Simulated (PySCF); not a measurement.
Substituent chemical shifts

Parent skeleton `[CH3:1][C:2](=[O:3])[SiH3:4]`; one hydrogen on atom 4 is replaced by X. Hydrogens on one atom are averaged.

[PySCF: geometry: GFN2-xTB; NMR shieldings at PBE0/pcSseg-1/GIAO; isolated molecule; non-relativistic Hamiltonian; equivalent nuclei averaged; a single conformation]

References, each an isolated molecule treated in the same way: TMS for ¹³C (σ = 186.93 ppm) and ²⁹Si (σ = 349.16 ppm) and ¹H (σ = 31.72 ppm); H2O for ¹⁷O (σ = 336.08 ppm).

Parent (X = H): C1 43.4, C2 241.1, O3 873.3, Si4 -93.0, H(C1) 2.47, H(Si4) 3.97 ppm. Effects are Δδ = δ(X) − δ(H), positive for deshielding.

Known members:
```
       X    C1    C2     O3    Si4  H(C1)  H(Si4)
    COOH  -2.6  -3.8  -12.1  +13.9  +0.38   +0.50
   NHCHO  -3.8  +2.2  -48.6  +29.4  +0.03   +1.08
N(SiH3)2  -5.4  +7.1  -63.2  +38.2  +0.07   +1.06
```

Four more derivatives gave (Δδ, ppm):
| compound | C1 | C2 | O3 | Si4 | H(C1) | H(Si4) |
| --- | --- | --- | --- | --- | --- | --- |
| 1 | +1.0 | -1.0 | -12.2 | +32.3 | +0.40 | +0.36 |
| 2 | -1.6 | +0.3 | -35.6 | +38.6 | +0.28 | +0.78 |
| 3 | -2.0 | +5.6 | -14.4 | +40.4 | +0.09 | +0.56 |
| 4 | -1.7 | +0.3 | -49.3 | +33.0 | +0.04 | +0.75 |

Q: Their substituents are CH2CN, OCH3, OCOCH3, SH. Which is which?

A: 1: X = CH2CN (CC(=O)[SiH2]CC#N); 2: X = OCOCH3 (CC(=O)O[SiH2]C(C)=O); 3: X = OCH3 (CO[SiH2]C(C)=O); 4: X = SH (CC(=O)[SiH2]S).

Unscaled 17O shifts of doubly bonded oxygen tend to come out too high, by tens of ppm or more. Experimental scales use liquid or dissolved standards, which lie at an offset from isolated H2O (liquid H2O: subtract about 36 ppm).

Time and hardware: 8 timed runs behind this (PBE0/pcSseg-1 NMR shielding; inputs of 10 to 18 atoms) needed 12 to 60 s of wall time each (median 31 s), on one thread of Arm Neoverse N1 (where recorded). Some hosts were shared, so the times are rough.
